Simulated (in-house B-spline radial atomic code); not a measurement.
Bk⁸⁺: [Xe] 4f14 5d9 5f6 6s2 6p4 (an excited or competing configuration)

All numbers are computed (Dirac-Hartree-Fock, average of configuration; Fermi nucleus of rms radius 5.81532 fm) with a B-spline radial code for spherical atoms, not measured.

Screening seen three ways: the hydrogenic charge with the same mean radius, Z_r = [3n² - l(l+1)]/(2<r>), the one with the same energy, Z_e = n√(-2ε), and Slater's rules. Values are occupation-weighted means over j. An effective charge above Z reflects the relativistic contraction of the inner shells.

```json
{"shell": "1s", "electrons": "2", "ε (eV)": "-132680", "<r> (bohr)": "0.0126", "Z_r": "119.03", "Z_e": "98.75", "Slater": "96.70"}
{"shell": "2s", "electrons": "2", "ε (eV)": "-25595", "<r> (bohr)": "0.05201", "Z_r": "115.37", "Z_e": "86.75", "Slater": "92.85"}
{"shell": "2p", "electrons": "6", "ε (eV)": "-21372", "<r> (bohr)": "0.0491", "Z_r": "101.84", "Z_e": "79.27", "Slater": "92.85"}
{"shell": "3s", "electrons": "2", "ε (eV)": "-6754.4", "<r> (bohr)": "0.1356", "Z_r": "99.53", "Z_e": "66.84", "Slater": "85.75"}
{"shell": "3p", "electrons": "6", "ε (eV)": "-5562.8", "<r> (bohr)": "0.1401", "Z_r": "89.23", "Z_e": "60.66", "Slater": "85.75"}
{"shell": "3d", "electrons": "10", "ε (eV)": "-4401.8", "<r> (bohr)": "0.1296", "Z_r": "81.03", "Z_e": "53.96", "Slater": "75.85"}
{"shell": "4s", "electrons": "2", "ε (eV)": "-1914.2", "<r> (bohr)": "0.2934", "Z_r": "81.81", "Z_e": "47.45", "Slater": "69.25"}
{"shell": "4p", "electrons": "6", "ε (eV)": "-1514.1", "<r> (bohr)": "0.3153", "Z_r": "72.96", "Z_e": "42.20", "Slater": "69.25"}
{"shell": "4d", "electrons": "10", "ε (eV)": "-1076.8", "<r> (bohr)": "0.3291", "Z_r": "63.82", "Z_e": "35.58", "Slater": "57.85"}
{"shell": "4f", "electrons": "14", "ε (eV)": "-654.64", "<r> (bohr)": "0.321", "Z_r": "56.08", "Z_e": "27.75", "Slater": "46.45"}
{"shell": "5s", "electrons": "2", "ε (eV)": "-544.79", "<r> (bohr)": "0.6028", "Z_r": "62.21", "Z_e": "31.64", "Slater": "39.35"}
{"shell": "5p", "electrons": "6", "ε (eV)": "-412.08", "<r> (bohr)": "0.6727", "Z_r": "54.26", "Z_e": "27.52", "Slater": "39.35"}
{"shell": "5d", "electrons": "9", "ε (eV)": "-260.07", "<r> (bohr)": "0.7759", "Z_r": "44.46", "Z_e": "21.86", "Slater": "26.20"}
{"shell": "6s", "electrons": "2", "ε (eV)": "-172.06", "<r> (bohr)": "1.245", "Z_r": "43.38", "Z_e": "21.34", "Slater": "15.70"}
{"shell": "6p", "electrons": "4", "ε (eV)": "-133.07", "<r> (bohr)": "1.435", "Z_r": "36.94", "Z_e": "18.76", "Slater": "15.70"}
{"shell": "5f", "electrons": "6", "ε (eV)": "-125.44", "<r> (bohr)": "0.9997", "Z_r": "31.51", "Z_e": "15.18", "Slater": "18.25"}
```

The least bound orbital is 5f7/2 at -124.6 eV, while the most diffuse is 6p3/2 (<r> = 1.486 bohr against 1.006 bohr): energy order and size order differ. The part-filled 5d shell lies below the filled 6s shell in orbital energy.

Spin-orbit splittings of the orbital energies (j = l + 1/2 above j = l - 1/2 when positive): 2p 5001 eV, 3p 1179 eV, 3d 230.1 eV, 4p 319.6 eV, 4d 58 eV, 4f 15.57 eV, 5p 80.94 eV, 5d 12.52 eV, 6p 18.27 eV, 5f 1.873 eV.

For the 1s electron the small component carries 14.4 % of the norm, the zero-frequency Breit interaction raises the level by 616.2 eV, self-energy by 435.9 eV, and vacuum polarisation lowers it by 117.9 eV.

Timing: the run behind this took 1.3 s of wall time on one thread (processor not recorded).
